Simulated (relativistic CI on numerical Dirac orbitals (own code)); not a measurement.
## Rn59+: computed level list

Calculated at this level of theory: Dirac-Coulomb-Breit CI, separate exchange-only KLI orbitals for each configuration, QED by a radiative potential, unscaled Slater integrals (own radial code, finite nucleus).

Configurations in the expansion (outside the closed core [Ne]): 3s2 3p6 3d9, 3s2 3p5 3d10, 3s 3p6 3d10, 3s2 3p6 3d8 4s, 3s2 3p6 3d8 4p, 3s2 3p4 3d10 4s, 3s2 3p6 3d8 4d, 3s2 3p4 3d10 4p, 3s2 3p5 3d9 4s, 3s2 3p6 3d8 4f, 3s2 3p4 3d10 4d, 3s2 3p5 3d9 4p, 3s 3p5 3d10 4s, 3s2 3p6 3d7 4s2, 3s 3p5 3d10 4p, 3s2 3p5 3d9 4d. Levels of other configurations are missing.

The lowest level is 3s2 3p6 3d9 2D_5/2, with 100 % of that term; Hund's rules for 3s2 3p6 3d9 give 2D with J = 5/2, in agreement.

```
No.   Configuration  Term    J  E (10³ cm⁻¹)    %  Next component (%)  Lifetime (s)         jj configuration (%)
  1     3s2 3p6 3d9    2D  5/2           0.0  100                                                  3d5/2^5 (100)
  2     3s2 3p6 3d9    2D  3/2        1110.8  100                          4.59e-08        3d3/2^3 3d5/2^6 (100)
  3    3s2 3p5 3d10   2P°  3/2        4909.5  100                          3.36e-13                3p3/2^3 (100)
  4    3s2 3p5 3d10   2P°  1/2       10214.3  100                          5.41e-14          3p1/2 3p3/2^4 (100)
  5     3s 3p6 3d10    2S  1/2       12697.4  100                          5.94e-14                     3s (100)
  6  3s2 3p6 3d8 4s    4F  9/2       18962.8   85               15 2G      3.43e-10             3d5/2^4 4s (100)
  7  3s2 3p6 3d8 4s    2F  7/2       18993.6   62               22 4F      2.66e-11             3d5/2^4 4s (100)
  8  3s2 3p6 3d8 4s    2D  5/2       19061.0   48               44 4P      7.42e-11             3d5/2^4 4s (100)
  9  3s2 3p6 3d8 4s    2D  3/2       19076.6   49               34 2P      2.73e-11             3d5/2^4 4s (100)
 10  3s2 3p6 3d8 4s    2S  1/2       19268.8   53               32 4P      1.91e-11              3d5/2^4 4s (99)
 11  3s2 3p6 3d8 4p   4D°  7/2       19976.8   46              25 2F°      1.09e-11           3d5/2^4 4p1/2 (99)
 12  3s2 3p6 3d8 4p   2G°  9/2       19991.5   41              26 4G°      1.60e-11          3d5/2^4 4p1/2 (100)
 13  3s2 3p6 3d8 4s    4F  7/2       20067.1   75               25 2F      6.92e-11     3d3/2^3 3d5/2^5 4s (100)
 14  3s2 3p6 3d8 4p   2P°  3/2       20070.9   30              30 2D°      1.54e-11          3d5/2^4 4p1/2 (100)
 15  3s2 3p6 3d8 4s    4F  5/2       20075.6   63               35 2F      4.95e-11     3d3/2^3 3d5/2^5 4s (100)
 16  3s2 3p6 3d8 4p   2F°  5/2       20078.6   39              30 2D°      1.59e-11          3d5/2^4 4p1/2 (100)
 17  3s2 3p6 3d8 4s    4P  5/2       20163.2   49               24 2F      5.64e-11     3d3/2^3 3d5/2^5 4s (100)
 18  3s2 3p6 3d8 4s    4P  3/2       20171.3   30               27 4F      5.04e-11     3d3/2^3 3d5/2^5 4s (100)
 19  3s2 3p6 3d8 4s    2G  9/2       20209.8   85               15 4F      5.79e-11     3d3/2^3 3d5/2^5 4s (100)
 20  3s2 3p6 3d8 4s    4P  3/2       20216.6   62               34 2P      4.64e-11     3d3/2^3 3d5/2^5 4s (100)
 21  3s2 3p6 3d8 4s    2G  7/2       20217.4   84               14 2F      4.15e-11     3d3/2^3 3d5/2^5 4s (100)
 22  3s2 3p6 3d8 4s    2P  1/2       20236.8   67               33 4P      2.39e-11     3d3/2^3 3d5/2^5 4s (100)
 23  3s2 3p6 3d8 4p   2P°  1/2       20276.6   64              26 4D°      8.78e-12           3d5/2^4 4p1/2 (99)
 24  3s2 3p6 3d8 4p   4G°  7/2       21080.7   55              19 2G°      6.07e-13  3d3/2^3 3d5/2^5 4p1/2 (100)
 25  3s2 3p6 3d8 4p   4F°  5/2       21088.3   39              29 4D°      1.30e-13  3d3/2^3 3d5/2^5 4p1/2 (100)
 26  3s2 3p6 3d8 4p   2D°  3/2       21173.5   25              23 4D°      3.22e-13  3d3/2^3 3d5/2^5 4p1/2 (100)
 27  3s2 3p6 3d8 4p   2D°  5/2       21188.3   27              25 2F°      1.02e-13  3d3/2^3 3d5/2^5 4p1/2 (100)
 28  3s2 3p6 3d8 4p   4P°  1/2       21215.7   53              28 4D°      1.63e-11  3d3/2^3 3d5/2^5 4p1/2 (100)
 29  3s2 3p6 3d8 4p   2H°  9/2       21218.7   64              27 2G°      1.61e-11  3d3/2^3 3d5/2^5 4p1/2 (100)
 30  3s2 3p6 3d8 4s    4F  3/2       21229.9   62               32 2D      9.42e-11     3d3/2^2 3d5/2^6 4s (100)
```

Energies count from the lowest computed level; ° marks odd parity; lifetimes are radiative, by E1, M1, E2, M2, E3 decay to levels of this space only. Filled j subshells are mostly left out of the jj labels.

The mean weight of the leading LS term, summed over parents, in these 30 levels is 62 %, and that of the leading jj configuration (from the same eigenvectors) 100 %, so jj coupling describes them better and the LS labels are nominal.

At this charge energies of transitions that change n are usually good to better than 1 %, and those within a shell (Δn = 0) to a few per cent.

LS names give the leading component of a level, which can be under half, so a name can repeat, a term be missing and a line seem to break the LS rules.

Time and hardware: the run behind this took 0.74 s (wall time) on one thread (processor not recorded).
